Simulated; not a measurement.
The numbers below are computed, except where a source is named.
Task: Code: a radial shooting solver on a logarithmic mesh with Libxc functionals. Model: Dirac Kohn-Sham, PBE, spin-unpolarised, spherical densities, point nucleus; open shells fill j = l - 1/2 first. Each species is in its NIST ground configuration. Rank Th, Np, Md, U, Es, Lr, Cm, Ac, Fm, Cf, Pu, Bk, No, Pa, Am by radius at which the density is 0.001 e/bohr^3 (bohr), largest first.

Result: Ac 5.54, Th 5.45, Pa 5.42, U 5.36, Np 5.32, Pu 5.24, Cm 5.21, Lr 5.21, Am 5.20, Bk 5.12, Cf 5.08, Es 5.05, Fm 5.01, Md 4.98, No 4.95.

Run times: 30 timed runs behind this took 0.26 to 0.33 s of wall time each (median 0.3 s), on one thread (processor not recorded).
